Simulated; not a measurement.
Task: These are the eigenvalues of the occupied orbitals of an atom or ion with whole-number occupations (eV). Method: scalar-relativistic Kohn-Sham, exchange-only PBE, spin-polarised, spherical densities, point nucleus; computed with a radial shooting solver on a logarithmic mesh with Libxc functionals.

1s up: -209204.8
1s down: -209204.8
2s up: -43227.34
2s down: -43227.33
2p up: -31409.94
2p down: -31409.93
3s up: -11657.08
3s down: -11657.07
3p up: -8526.433
3p down: -8526.424
3d up: -6811.102
3d down: -6811.095
4s up: -3381.923
4s down: -3381.912
4p up: -2374.357
4p down: -2374.345
4d up: -1722.702
4d down: -1722.690
4f up: -1131.587
4f down: -1131.576
5s up: -908.1991
5s down: -908.1774
5p up: -571.6879
5p down: -571.6683
5d up: -331.8156
5d down: -331.7897
6s up: -181.9412
6s down: -181.8811
5f up: -114.1430
5f down: -114.1064
6p up: -88.3013
6p down: -88.2467
6d up: -24.3714
6d down: -24.0464
7s up: -21.8740
7s down: -20.8604
7p up: -6.9704
7d up: -0.6216

Which element is it, and in what charge state? The configuration may be excited. Open shells, if any, are filled with parallel spins first.

Result: Z = 115, moscovium, charge 0: Mc in [Rn] 5f14 6d10 7s2 7p2 7d1. The list shows which subshells hold electrons but not how many an open one holds; the 1s level, -7688.1 hartree, gives Z - s = 124.0 by -(Z - s)^2/2, which with screening and relativity narrows Z to a few neighbours, and the depths of the outer levels then fix element, charge and occupations together.

Run time: the calculation behind this took 0.51 s of wall time on one thread (processor not recorded).
